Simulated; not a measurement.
Task: Name a neutral molecule of As, C, F, N, O and H with LUMO energy (B3LYP/def2-TZVPP) between -1.40 and -1.10 eV and size of the dipole moment (PBE/def2-TZVPP) between 0.95 and 1.25 D (PBE0-D4/def2-TZVP geometry).

Result: `N=C(F)O[AsH2]` (-1.31 eV, 1.03 D). Other molecules can fit too; these were computed, each in one conformer that needn't be the lowest.

B3LYP here is the variant with VWN-RPA as its local correlation; programs differ in this.

Wall times of runs on this molecule (8 atoms): PBE0-D4/def2-TZVPP single point, 2.1 s; PBE0-D4/def2-TZVP vibrational analysis, 89 s. They ran on 4 threads of AMD EPYC 7B13. The hosts were shared, and the program was a development build.
